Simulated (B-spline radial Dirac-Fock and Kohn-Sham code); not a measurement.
# Neutral meitnerium: differential elastic cross section for positrons at 1.13 keV

Method: relativistic (Dirac) partial waves in the static field of the Dirac-Fock atom, without polarisation or absorption potentials. Computed with a radial B-spline solver.

```
θ (°)  dσ/dΩ (Å²/sr)
    0           46.1
  0.5           45.7
    1           44.7
    2           40.8
    4           29.1
    8           10.1
   12           3.39
   16           1.48
   24          0.502
   32          0.240
   45         0.0994
   60         0.0480
   75         0.0279
   90         0.0183
  105         0.0133
  120         0.0103
  135        0.00855
  150        0.00751
  165        0.00695
  180        0.00678
```

The total elastic cross section is 2.82 Å², the first transport cross section 0.275 Å² and the second, weighted with (3/2) sin²θ, 0.502 Å². The mean deflection is ⟨1 − cos θ⟩ = 0.0978, and 2.5 % of the collisions scatter beyond 90°.

Phase shifts modulo π (rad) for κ = −1 to −5: 1.239, -0.674, 0.255, 0.946, 1.458.
